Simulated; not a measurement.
Lr65+, 38 electrons, occupied as [Kr] 4d2. Method: Dirac Kohn-Sham, PBE, spin-unpolarised, spherical densities, point nucleus; open shells are shared between the two j in proportion to 2j + 1; computed with a radial shooting solver on a logarithmic mesh with Libxc functionals.

Normalised radial functions P(r) = r R(r) (large component), r in bohr:

r           4s1/2    4p3/2
0.001124   0.4986   0.0136
0.001598   0.5863   0.0254
0.002272   0.6671   0.0470
0.003256   0.7216   0.0869
0.00463    0.7141   0.1549
0.006584   0.6007   0.2674
0.009437   0.3246   0.4449
0.01342   -0.1203   0.6808
0.01923   -0.6716   0.9368
0.02735   -1.0446   1.0555
0.03889   -0.8441   0.7934
0.05574    0.1777  -0.0613
0.07925    1.3435  -1.1404
0.1136     1.1584  -1.3337
0.1615    -0.8389   0.2040
0.2297    -2.3979   2.0597
0.3292    -1.6523   1.9300
0.4681    -0.3992   0.6332
0.6656    -0.0269   0.0621

4s1/2: eigenvalue -5540.5 eV, 3 radial nodes at r = 0.0123, 0.0531, 0.142 bohr, <r> = 0.245 bohr, 90 % of the charge inside 0.348 bohr. 4p3/2: eigenvalue -4777.0 eV, 2 radial nodes at r = 0.0546, 0.156 bohr, <r> = 0.269 bohr, 90 % of the charge inside 0.384 bohr.

Cost: the run behind this took 0.1 s of wall time on one thread (processor not recorded).
